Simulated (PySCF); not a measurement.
PySCF job for trisilylamine (H₉NSi₃), SMILES [SiH3]N([SiH3])[SiH3], PBE/def2-TZVP. Geometry: B3LYP-D3(BJ)/def2-SVP. The geometry has at least one imaginary mode, so it is a saddle point at that level.

```python
import numpy as np
from pyscf import gto, scf, dft, lo
from pyscf.data import radii
from pyscf.prop.polarizability import rks as pol

mol = gto.M(
    atom='''
    Si    0.29295070    1.66453181    0.49159588
    N     0.01319674    0.01802001   -0.07195639
    Si   -1.62666986   -0.51658599   -0.43471984
    Si    1.32986266   -1.15321815   -0.03583090
    H    -0.69010187    2.57244840   -0.16312478
    H     0.13373326    1.79533867    1.97184160
    H     1.68293840    2.06717761    0.13747872
    H    -2.39272613    0.62644644   -1.00575978
    H    -1.56383676   -1.63654475   -1.41505299
    H    -2.35059289   -1.00107738    0.77973124
    H     1.46672764   -1.81642227    1.29647673
    H     1.06627856   -2.20767867   -1.05459629
    H     2.60919355   -0.45201570   -0.33793143
    ''',
    basis='def2-TZVP',
    charge=0,
    spin=0,
    max_memory=1600,
    verbose=4,
)
mf = dft.RKS(mol, xc='pbe').density_fit(auxbasis='def2-universal-jkfit')
mf.grids.level = 3
mf.conv_tol = 1e-10
mf.max_cycle = 100
mf.kernel()
mf.analyze()

dm = mf.make_rdm1()
dma, dmb = (dm[0], dm[1]) if dm.ndim == 3 else (dm / 2, dm / 2)
S, Zs, sl = mol.intor('int1e_ovlp'), mol.atom_charges(), mol.aoslice_by_atom()[:, 2:]
def atom_sum(d, blocks=sl):
    return np.array([d[p0:p1].sum() for p0, p1 in blocks])
pop = {'Mulliken': (atom_sum(np.diag(dma @ S)), atom_sum(np.diag(dmb @ S)))}
for name, c in (('lowdin', lo.orth_ao(mol, 'lowdin', pre_orth_ao=None)), ('meta_lowdin', lo.orth_ao(mol, 'meta_lowdin'))):
    c = S @ c
    pop[name] = (atom_sum(np.diag(c.T @ dma @ c)), atom_sum(np.diag(c.T @ dmb @ c)))
orbo = mf.mo_coeff[:, mf.mo_occ > 0]
c = S @ lo.vec_lowdin(lo.iao.iao(mol, orbo), S)
ref = lo.iao.reference_mol(mol).aoslice_by_atom()[:, 2:]
pop['IAO'] = (atom_sum(np.diag(c.T @ dma @ c), ref), atom_sum(np.diag(c.T @ dmb @ c), ref))
for name, (a, b) in pop.items():
    print(name, 'charges', (Zs - a - b).round(4), 'spin', (a - b).round(4))
PS, RS = (dma + dmb) @ S, (dma - dmb) @ S
mayer = np.array([[(PS[a:b, c:d] * PS[c:d, a:b].T + RS[a:b, c:d] * RS[c:d, a:b].T).sum() for c, d in sl] for a, b in sl])
c = S @ lo.orth_ao(mol, 'lowdin', pre_orth_ao=None)
wa, wb = c.T @ dma @ c, c.T @ dmb @ c
wiberg = np.array([[2 * (wa[a:b, e:f]**2 + wb[a:b, e:f]**2).sum() for e, f in sl] for a, b in sl])
for i in range(mol.natm):
    for j in range(i):
        if max(mayer[i, j], wiberg[i, j]) > 0.1:
            print(f'bond order {mol.atom_symbol(j)}{j + 1}-{mol.atom_symbol(i)}{i + 1}: Mayer {mayer[i, j]:.3f}, Wiberg (Lowdin) {wiberg[i, j]:.3f}')
# multipoles about the centre of nuclear charge
Zn = np.array([gto.charge(mol.atom_pure_symbol(i)) for i in range(mol.natm)])
O = Zn @ mol.atom_coords() / Zn.sum()
R = mol.atom_coords() - O
with mol.with_common_orig(O):
    r, rr = mol.intor('int1e_r'), mol.intor('int1e_rr').reshape(3, 3, mol.nao, mol.nao)
dip = (Zs @ R - np.einsum('xij,ij->x', r, dma + dmb)) * 2.541746473
q2 = np.einsum('a,ax,ay->xy', Zs, R, R) - np.einsum('xyij,ij->xy', rr, dma + dmb)
quad = (1.5 * q2 - 0.5 * np.trace(q2) * np.eye(3)) * 1.3450342
print('dipole / D', dip.round(4), 'traceless quadrupole (Buckingham) / D A', quad.round(4))
# charges fitted to the electrostatic potential on shells of 1.4 to 2.0 van der Waals radii
rv = radii.VDW[Zn]
leb = dft.LebedevGrid.MakeAngularGrid(50)[:, :3]
pts = np.vstack([p for s in (1.4, 1.6, 1.8, 2.0) for i in range(mol.natm) for p in [mol.atom_coord(i) + s * rv[i] * leb]
                 for p in [p[(np.linalg.norm(p[:, None] - mol.atom_coords(), axis=2) >= s * rv - 1e-6).all(1)]]])
A = 1 / np.linalg.norm(pts[:, None] - mol.atom_coords(), axis=2)
V = A @ Zs - np.hstack([np.einsum('gij,ij->g', mol.intor('int1e_grids', grids=p), dma + dmb) for p in np.array_split(pts, 40)])
n = mol.natm
esp = np.linalg.solve(np.block([[A.T @ A, np.ones((n, 1))], [np.ones((1, n)), np.zeros((1, 1))]]), np.r_[A.T @ V, mol.charge])[:n]
print('ESP charges', esp.round(4))
p = pol.Polarizability(mf)
p.max_cycle_cphf = 60
try:
    alpha = p.polarizability()
except RuntimeError as err:
    print('polarisability failed:', err)
```

Program output:

```
PySCF version 2.14.0

[INPUT] verbose = 4
[INPUT] num. atoms = 13
[INPUT] num. electrons = 58
[INPUT] charge = 0
[INPUT] spin (= nelec alpha-beta = 2S) = 0
[INPUT] symmetry False subgroup None
[INPUT] Mole.unit = angstrom
[INPUT] Symbol           X                Y                Z      unit          X                Y                Z       unit  Magmom
[INPUT]  1 Si     0.292950700000   1.664531810000   0.491595880000 AA    0.553596591000   3.145509246527   0.928981577165 Bohr   0.0
[INPUT]  2 N      0.013196740000   0.018020010000  -0.071956390000 AA    0.024938224337   0.034052883662  -0.135977870012 Bohr   0.0
[INPUT]  3 Si    -1.626669860000  -0.516585990000  -0.434719840000 AA   -3.073960530485  -0.976206040887  -0.821501438515 Bohr   0.0
[INPUT]  4 Si     1.329862660000  -1.153218150000  -0.035830900000 AA    2.513076210686  -2.179266465378  -0.067710587797 Bohr   0.0
[INPUT]  5 H     -0.690101870000   2.572448400000  -0.163124780000 AA   -1.304103532350   4.861222945576  -0.308261158330 Bohr   0.0
[INPUT]  6 H      0.133733260000   1.795338670000   1.971841600000 AA    0.252719235145   3.392698387141   3.726240585024 Bohr   0.0
[INPUT]  7 H      1.682938400000   2.067177610000   0.137478720000 AA    3.180292660514   3.906399533733   0.259797128756 Bohr   0.0
[INPUT]  8 H     -2.392726130000   0.626446440000  -1.005759780000 AA   -4.521597076790   1.183812203309  -1.900610531303 Bohr   0.0
[INPUT]  9 H     -1.563836760000  -1.636544750000  -1.415052990000 AA   -2.955223179927  -3.092621368095  -2.674062602847 Bohr   0.0
[INPUT] 10 H     -2.350592890000  -1.001077380000   0.779731240000 AA   -4.441976792450  -1.891762077697   1.473478494368 Bohr   0.0
[INPUT] 11 H      1.466727640000  -1.816422270000   1.296476730000 AA    2.771713538930  -3.432540616861   2.449985946572 Bohr   0.0
[INPUT] 12 H      1.066278560000  -2.207678670000  -1.054596290000 AA    2.014974450896  -4.171908057344  -1.992898160082 Bohr   0.0
[INPUT] 13 H      2.609193550000  -0.452015700000  -0.337931430000 AA    4.930661215482  -0.854185877004  -0.638597851583 Bohr   0.0

nuclear repulsion = 288.852397170464
number of shells = 86
number of NR pGTOs = 307
number of NR cGTOs = 196
basis = def2-TZVP
ecp = {}


[settings echo left out]
init E= -928.021712469528
  HOMO = -0.304377860682878  LUMO = -0.0815387630388464  gap/eV = 6.06376
cycle= 1 E= -928.132041555369  delta_E= -0.11  |g|= 0.567  |ddm|= 2.59
  HOMO = -0.134006128745327  LUMO = -0.0216866863236249  gap/eV = 3.05637
cycle= 2 E= -927.855199233943  delta_E= 0.277  |g|=  1.2  |ddm|=  1.2
  HOMO = -0.244001421960821  LUMO = -0.0497305669811574  gap/eV = 5.28638
cycle= 3 E= -928.190358998411  delta_E= -0.335  |g|= 0.156  |ddm|= 0.973
  HOMO = -0.232555494654147  LUMO = -0.0457145753981152  gap/eV = 5.08420
cycle= 4 E= -928.196511879431  delta_E= -0.00615  |g|= 0.0254  |ddm|= 0.138
  HOMO = -0.236390327336334  LUMO = -0.048766248168814  gap/eV = 5.10551
cycle= 5 E= -928.196681551093  delta_E= -0.00017  |g|= 0.00645  |ddm|= 0.0373
  HOMO = -0.235149203884134  LUMO = -0.0477338117134067  gap/eV = 5.09983
cycle= 6 E= -928.196697763717  delta_E= -1.62e-05  |g|= 0.000881  |ddm|= 0.0101
  HOMO = -0.235157994386199  LUMO = -0.0477501111453158  gap/eV = 5.09963
cycle= 7 E= -928.19669804522  delta_E= -2.82e-07  |g|= 0.000226  |ddm|= 0.00111
  HOMO = -0.23517179526495  LUMO = -0.0477615738582067  gap/eV = 5.09969
cycle= 8 E= -928.196698064067  delta_E= -1.88e-08  |g|= 6.44e-05  |ddm|= 0.000293
  HOMO = -0.235174063247761  LUMO = -0.0477614500283892  gap/eV = 5.09976
cycle= 9 E= -928.196698065444  delta_E= -1.38e-09  |g|= 1.02e-05  |ddm|= 6.06e-05
  HOMO = -0.235173383376576  LUMO = -0.0477610925572485  gap/eV = 5.09975
cycle= 10 E= -928.196698065475  delta_E= -3.12e-11  |g|= 8.45e-07  |ddm|= 9.69e-06
  HOMO = -0.235173186115976  LUMO = -0.0477610354428677  gap/eV = 5.09974
Extra cycle  E= -928.196698065472  delta_E= 3.18e-12  |g|= 1.46e-06  |ddm|= 1.65e-06
converged SCF energy = -928.196698065472
**** SCF Summaries ****
Total Energy =                        -928.196698065471992
Nuclear Repulsion Energy =             288.852397170464201
One-electron Energy =                -1859.265949555037650
Two-electron Energy =                  642.216854319101458
Two-electron Coulomb Energy =          714.726087176634223
DFT Exchange-Correlation Energy =      -72.509232857532709
HOMO-LUMO gap [eV] =                     5.099744376804342
**** MO energy ****
MO #1   energy= -65.4145722597974  occ= 2
MO #2   energy= -65.4145567562804  occ= 2
MO #3   energy= -65.4145295869062  occ= 2
MO #4   energy= -13.9799581291842  occ= 2
MO #5   energy= -5.06093545121882  occ= 2
MO #6   energy= -5.06091543790076  occ= 2
MO #7   energy= -5.06088151660345  occ= 2
MO #8   energy= -3.47177517250659  occ= 2
MO #9   energy= -3.47175334483893  occ= 2
MO #10  energy= -3.47172075798969  occ= 2
MO #11  energy= -3.47043114107637  occ= 2
MO #12  energy= -3.47041088860018  occ= 2
MO #13  energy= -3.47037669560596  occ= 2
[...]
pop of  0 Si 4f-1         0.00040
pop of  0 Si 4f+0         0.00105
pop of  0 Si 4f+1         0.00013
pop of  0 Si 4f+2         0.00007
pop of  0 Si 4f+3         0.00029
pop of  1 N 1s            1.99990
pop of  1 N 2s            1.39257
pop of  1 N 3s            0.00062
pop of  1 N 4s            0.00211
pop of  1 N 5s            0.00019
pop of  1 N 2px           1.37299
pop of  1 N 2py           1.38137
pop of  1 N 2pz           1.63608
pop of  1 N 3px           0.00121
pop of  1 N 3py           0.00161
pop of  1 N 3pz           0.01402
pop of  1 N 4px           0.00156
pop of  1 N 4py           0.00151
pop of  1 N 4pz           0.00033
pop of  1 N 3dxy          0.00027
pop of  1 N 3dyz          0.00065
pop of  1 N 3dz^2         0.00199
pop of  1 N 3dxz          0.00028
pop of  1 N 3dx2-y2       0.00019
pop of  1 N 4dxy          0.00006
pop of  1 N 4dyz          0.00013
pop of  1 N 4dz^2         0.00040
pop of  1 N 4dxz          0.00014
pop of  1 N 4dx2-y2       0.00007
pop of  1 N 4f-3          0.00032
pop of  1 N 4f-2          0.00009
pop of  1 N 4f-1          0.00037
pop of  1 N 4f+0          0.00046
pop of  1 N 4f+1          0.00035
pop of  1 N 4f+2          0.00015
pop of  1 N 4f+3          0.00015
pop of  2 Si 1s           1.99998
pop of  2 Si 2s           1.99956
pop of  2 Si 3s           1.07020
pop of  2 Si 4s           0.00334
pop of  2 Si 5s           0.00027
pop of  2 Si 2px          1.99978
pop of  2 Si 2py          1.99979
pop of  2 Si 2pz          1.99979
pop of  2 Si 3px          0.61721
pop of  2 Si 3py          0.83889
pop of  2 Si 3pz          0.85570
pop of  2 Si 4px          0.00765
pop of  2 Si 4py          0.00734
pop of  2 Si 4pz          0.00841
pop of  2 Si 5px          0.00109
pop of  2 Si 5py          0.00065
pop of  2 Si 5pz          0.00072
pop of  2 Si 6px          0.00015
pop of  2 Si 6py          0.00009
pop of  2 Si 6pz          0.00008
pop of  2 Si 3dxy         0.00691
pop of  2 Si 3dyz         0.00738
pop of  2 Si 3dz^2        0.00521
pop of  2 Si 3dxz         0.01422
pop of  2 Si 3dx2-y2      0.00569
pop of  2 Si 4dxy         0.00211
pop of  2 Si 4dyz         0.00233
pop of  2 Si 4dz^2        0.00060
pop of  2 Si 4dxz         0.00131
pop of  2 Si 4dx2-y2      0.00139
pop of  2 Si 4f-3         0.00034
pop of  2 Si 4f-2         0.00056
pop of  2 Si 4f-1         0.00035
pop of  2 Si 4f+0         0.00022
pop of  2 Si 4f+1         0.00040
pop of  2 Si 4f+2         0.00042
pop of  2 Si 4f+3         0.00023
pop of  3 Si 1s           1.99998
pop of  3 Si 2s           1.99956
pop of  3 Si 3s           1.07021
pop of  3 Si 4s           0.00334
pop of  3 Si 5s           0.00027
pop of  3 Si 2px          1.99978
pop of  3 Si 2py          1.99978
pop of  3 Si 2pz          1.99979
pop of  3 Si 3px          0.70100
pop of  3 Si 3py          0.73948
pop of  3 Si 3pz          0.87144
pop of  3 Si 4px          0.00729
pop of  3 Si 4py          0.00754
pop of  3 Si 4pz          0.00858
pop of  3 Si 5px          0.00092
pop of  3 Si 5py          0.00085
pop of  3 Si 5pz          0.00069
pop of  3 Si 6px          0.00013
pop of  3 Si 6py          0.00012
pop of  3 Si 6pz          0.00008
pop of  3 Si 3dxy         0.00727
pop of  3 Si 3dyz         0.01208
pop of  3 Si 3dz^2        0.00579
pop of  3 Si 3dxz         0.00834
pop of  3 Si 3dx2-y2      0.00588
pop of  3 Si 4dxy         0.00170
pop of  3 Si 4dyz         0.00245
pop of  3 Si 4dz^2        0.00124
pop of  3 Si 4dxz         0.00026
pop of  3 Si 4dx2-y2      0.00209
pop of  3 Si 4f-3         0.00051
pop of  3 Si 4f-2         0.00022
pop of  3 Si 4f-1         0.00095
pop of  3 Si 4f+0         0.00027
pop of  3 Si 4f+1         0.00016
pop of  3 Si 4f+2         0.00020
pop of  3 Si 4f+3         0.00021
pop of  4 H 1s            1.07606
pop of  4 H 2s            0.00312
pop of  4 H 3s            0.00072
pop of  4 H 2px           0.00161
pop of  4 H 2py           0.00127
pop of  4 H 2pz           0.00070
pop of  5 H 1s            1.09266
pop of  5 H 2s            0.00339
pop of  5 H 3s            0.00136
pop of  5 H 2px           0.00008
pop of  5 H 2py           0.00016
pop of  5 H 2pz           0.00381
pop of  6 H 1s            1.07627
pop of  6 H 2s            0.00313
pop of  6 H 3s            0.00074
pop of  6 H 2px           0.00304
pop of  6 H 2py           0.00032
pop of  6 H 2pz           0.00022
pop of  7 H 1s            1.07634
pop of  7 H 2s            0.00312
pop of  7 H 3s            0.00073
pop of  7 H 2px           0.00091
pop of  7 H 2py           0.00217
pop of  7 H 2pz           0.00051
pop of  8 H 1s            1.07619
pop of  8 H 2s            0.00312
pop of  8 H 3s            0.00073
pop of  8 H 2px           0.00014
pop of  8 H 2py           0.00197
pop of  8 H 2pz           0.00147
pop of  9 H 1s            1.09285
pop of  9 H 2s            0.00339
pop of  9 H 3s            0.00136
pop of  9 H 2px           0.00081
pop of  9 H 2py           0.00039
pop of  9 H 2pz           0.00285
pop of  10 H 1s           1.09274
pop of  10 H 2s           0.00339
pop of  10 H 3s           0.00136
pop of  10 H 2px          0.00011
pop of  10 H 2py          0.00069
pop of  10 H 2pz          0.00325
pop of  11 H 1s           1.07604
pop of  11 H 2s           0.00312
pop of  11 H 3s           0.00072
pop of  11 H 2px          0.00025
pop of  11 H 2py          0.00171
pop of  11 H 2pz          0.00161
pop of  12 H 1s           1.07637
pop of  12 H 2s           0.00313
pop of  12 H 3s           0.00074
pop of  12 H 2px          0.00249
pop of  12 H 2py          0.00094
pop of  12 H 2pz          0.00016
 [note: PySCF takes these on meta-Lowdin orbitals]
 ** Mulliken atomic charges  **
charge of    0Si =      0.53946
charge of    1N =     -0.81213
charge of    2Si =      0.53964
charge of    3Si =      0.53954
charge of    4H =     -0.08348
charge of    5H =     -0.10146
charge of    6H =     -0.08371
charge of    7H =     -0.08378
charge of    8H =     -0.08362
charge of    9H =     -0.10165
charge of   10H =     -0.10153
charge of   11H =     -0.08346
charge of   12H =     -0.08382
Dipole moment(X, Y, Z, Debye):  0.01996,  0.02689, -0.10529
Mulliken charges [ 0.1522 -0.251   0.1522  0.1521 -0.0195 -0.0294 -0.0196 -0.0196 -0.0195
 -0.0295 -0.0295 -0.0194 -0.0196] spin [0. 0. 0. 0. 0. 0. 0. 0. 0. 0. 0. 0. 0.]
lowdin charges [ 0.1614 -0.198   0.161   0.1612 -0.0278 -0.0393 -0.028  -0.0281 -0.028
 -0.0393 -0.0393 -0.0279 -0.028 ] spin [0. 0. 0. 0. 0. 0. 0. 0. 0. 0. 0. 0. 0.]
meta_lowdin charges [ 0.5395 -0.8121  0.5396  0.5395 -0.0835 -0.1015 -0.0837 -0.0838 -0.0836
 -0.1016 -0.1015 -0.0835 -0.0838] spin [0. 0. 0. 0. 0. 0. 0. 0. 0. 0. 0. 0. 0.]
IAO charges [ 0.6822 -0.9844  0.6825  0.6823 -0.1109 -0.1318 -0.1112 -0.1113 -0.1111
 -0.1321 -0.1319 -0.1109 -0.1113] spin [0. 0. 0. 0. 0. 0. 0. 0. 0. 0. 0. 0. 0.]
bond order Si1-N2: Mayer 1.095, Wiberg (Lowdin) 1.326
bond order Si1-Si3: Mayer 0.080, Wiberg (Lowdin) 0.230
bond order N2-Si3: Mayer 1.095, Wiberg (Lowdin) 1.326
bond order Si1-Si4: Mayer 0.081, Wiberg (Lowdin) 0.230
bond order N2-Si4: Mayer 1.094, Wiberg (Lowdin) 1.326
bond order Si3-Si4: Mayer 0.080, Wiberg (Lowdin) 0.230
bond order Si1-H5: Mayer 0.938, Wiberg (Lowdin) 0.944
bond order Si1-H6: Mayer 0.930, Wiberg (Lowdin) 0.958
bond order Si1-H7: Mayer 0.938, Wiberg (Lowdin) 0.944
bond order Si3-H8: Mayer 0.938, Wiberg (Lowdin) 0.944
bond order Si3-H9: Mayer 0.938, Wiberg (Lowdin) 0.944
bond order Si3-H10: Mayer 0.930, Wiberg (Lowdin) 0.958
bond order Si4-H11: Mayer 0.930, Wiberg (Lowdin) 0.958
bond order Si4-H12: Mayer 0.938, Wiberg (Lowdin) 0.944
bond order Si4-H13: Mayer 0.938, Wiberg (Lowdin) 0.944
dipole / D [ 0.02    0.0269 -0.1053] traceless quadrupole (Buckingham) / D A [[ 0.5066 -0.0839  0.2974]
 [-0.0839  0.5048  0.4151]
 [ 0.2974  0.4151 -1.0113]]
ESP charges [ 0.1987 -0.2113  0.1884  0.1876 -0.0387 -0.0477 -0.0398 -0.0372 -0.0367
 -0.0451 -0.0447 -0.0369 -0.0369]
Isotropic polarizability 87.8881494247
Polarizability anisotropy 14.2991566624
```

The calculation finished and met its thresholds.
